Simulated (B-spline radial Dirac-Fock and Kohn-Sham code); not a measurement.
**X-ray scattering factor of Cm²⁴⁺**

System: curium as Cm²⁴⁺, 1s2 2s2 2p6 3s2 3p6 3d10 4s2 4p6 4d10 4f14 5s2 5p6 5d4.

Model: relativistic Hartree-Fock (Dirac-Fock) wave functions, averaged over the configuration. Program: a radial atomic solver. f₀ is the Fourier transform of the spherical electron density, S the Waller-Hartree incoherent function, and s = sin θ/λ. The electron scattering factor follows from the Mott-Bethe formula f_e = 0.023934 Å⁻¹·(Z − f₀)/s².

```
s (Å⁻¹)      f₀       S  f_e (Å)
      0  72.000   0.000        –
   0.04  71.881   0.100  360.797
   0.05  71.814   0.156  231.551
   0.06  71.732   0.224  161.343
   0.07  71.635   0.304  119.008
   0.09  71.399   0.500   72.690
   0.11  71.107   0.741   49.239
   0.13  70.758   1.025   35.747
   0.16  70.136   1.526   24.181
   0.19  69.400   2.109   17.636
   0.24  67.941   3.232   11.659
   0.29  66.230   4.501    8.472
   0.35  63.906   6.149    6.270
   0.43  60.487   8.446    4.597
   0.52  56.420  11.041    3.503
   0.63  51.456  14.127    2.686
   0.76  45.977  17.606    2.073
   0.93  39.799  21.832    1.555
   1.13  33.949  26.187    1.163
   1.37  28.440  30.516    0.862
   1.67  23.128  35.039    0.625
   2.03  18.596  39.787    0.450
   2.47  15.235  44.878    0.317
```

f₀ starts at the number of electrons, 72, and has fallen to half at s ≈ 1.06 Å⁻¹. The sum of ⟨r²⟩ over the electrons is 10.15 bohr². For an ion f_e diverges as s goes to zero, because of the net charge.

Values without a named source are computed, but for edge energies of neutral atoms, which are taken from tables.
